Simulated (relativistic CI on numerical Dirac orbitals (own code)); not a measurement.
# Md³⁺: resonant inelastic scattering at the N4,5 edge

Computed with this model: Dirac-Coulomb-Breit CI, orbitals from a KLI potential per configuration, model QED, valence Slater integrals scaled by 0.9, Kramers-Heisenberg scattering through one core-hole configuration in a parametric crystal field; configurations [Rn] 5f12 → [Kr] 4d9 4f14 5s2 5p6 5d10 5f13 6s2 6p6; 10 K; core-hole width 3 eV; summed over polarisations. Incident energies are the highest absorption maxima for each field (at most a few, so the weaker spin-orbit partner edge can be absent), on the computed scale of the free ion. Intensities are in per cent of the strongest line above 0.02 eV; levels within 1 cm⁻¹ are merged; final levels count from the ground level, the first row holds all elastic scattering, lines under 0.4 are left out and each table stops after 24 rows. The scale of the Slater integrals is a model choice and moves the terms in proportion.

Field parameters in Wybourne normalisation. The field is a parameter set, without covalency.

S is read from ⟨S²⟩ = S(S + 1).

C2v, B20 = 230, B22 = 600, B40 = 2070, B42 = -410, B44 = 160, B60 = -920, B62 = -40, B64 = 330, B66 = -1450 cm⁻¹:

```tsv
Final level (eV)	Degeneracy	S	1036.6 eV
0.000	1	0.98	677.9
0.000	1	0.98	246.4
0.024	1	0.98	100.0
0.026	1	0.98	38.9
0.031	1	0.98	14.7
0.048	1	0.98	22.3
0.058	1	0.98	18.1
0.061	1	0.98	50.3
0.062	1	0.98	48.1
0.103	1	0.98	13.7
0.103	1	0.98	7.8
0.112	1	0.98	1.0
0.113	1	0.98	2.4
0.499	1	0.74	5.0
0.503	1	0.74	5.5
0.517	1	0.74	3.0
0.547	1	0.75	1.2
0.559	1	0.75	18.2
0.563	1	0.75	0.7
0.565	1	0.75	1.9
0.573	1	0.75	2.9
0.590	1	0.75	10.5
1.875	1	0.87	4.1
1.878	1	0.85	3.7
```

C2v, B20 = 1890, B22 = -420, B40 = -1550, B42 = 380, B44 = -1700, B60 = 1600, B62 = -790, B64 = -190, B66 = 590 cm⁻¹:

```tsv
Final level (eV)	Degeneracy	S	1036.7 eV
0.000	1	0.98	1023.5
0.002	1	0.98	743.2
0.051	1	0.98	63.4
0.054	1	0.98	30.1
0.083	1	0.98	100.0
0.085	1	0.98	83.9
0.100	1	0.98	10.3
0.120	1	0.98	19.8
0.125	1	0.98	2.2
0.160	1	0.98	9.8
0.165	1	0.98	2.3
0.184	1	0.98	13.5
0.189	1	0.98	3.2
0.544	1	0.74	15.9
0.569	1	0.74	3.2
0.574	1	0.74	39.0
0.589	1	0.75	9.1
0.609	1	0.75	15.3
0.614	1	0.75	3.1
0.633	1	0.75	1.2
0.652	1	0.76	0.5
1.879	1	0.72	2.7
1.897	1	0.92	9.4
1.910	1	0.90	0.9
```

D3d, B20 = 4290, B40 = -3820, B43 = -2980, B60 = 1400, B63 = 510, B66 = -270 cm⁻¹:

| Final level (eV) | Degeneracy | Irrep | S | 1036.7 eV |
| --- | --- | --- | --- | --- |
| 0.000 | 1 | A1 | 0.98 | 644.4 |
| 0.011 | 2 | E | 0.98 | 711.1 |
| 0.040 | 2 | E | 0.98 | 100.0 |
| 0.086 | 1 | A2 | 0.97 | 36.3 |
| 0.095 | 1 | A1 | 0.98 | 2.9 |
| 0.206 | 2 | E | 0.97 | 12.5 |
| 0.294 | 1 | A1 | 0.98 | 0.4 |
| 0.296 | 1 | A2 | 0.98 | 0.4 |
| 0.325 | 2 | E | 0.98 | 2.1 |
| 0.558 | 1 | A1 | 0.72 | 18.8 |
| 0.594 | 2 | E | 0.75 | 31.2 |
| 0.662 | 2 | E | 0.76 | 7.9 |
| 0.723 | 2 | E | 0.75 | 12.7 |
| 0.754 | 1 | A1 | 0.77 | 1.0 |
| 1.868 | 2 | E | 0.86 | 6.2 |
| 1.897 | 1 | A2 | 1.00 | 7.5 |
| 1.937 | 2 | E | 0.90 | 1.9 |
| 1.946 | 2 | E | 0.87 | 5.0 |
| 2.032 | 1 | A1 | 0.96 | 0.7 |
| 2.055 | 1 | A2 | 1.00 | 0.6 |
| 2.189 | 2 | E | 0.97 | 0.6 |
| 2.472 | 2 | E | 0.83 | 11.9 |
| 2.476 | 1 | A1 | 0.82 | 9.5 |
| 2.566 | 2 | E | 0.80 | 3.2 |

For the first field the strongest loss at the lowest incident energy is the level at 0.02 eV (S = 0.98, against 0.98 in the thermal ground state). Levels of other spin, the first over 8 % at 4.45 eV, appear because spin-orbit coupling of the core hole, and in heavier ions of the valence shell too, mixes spins.
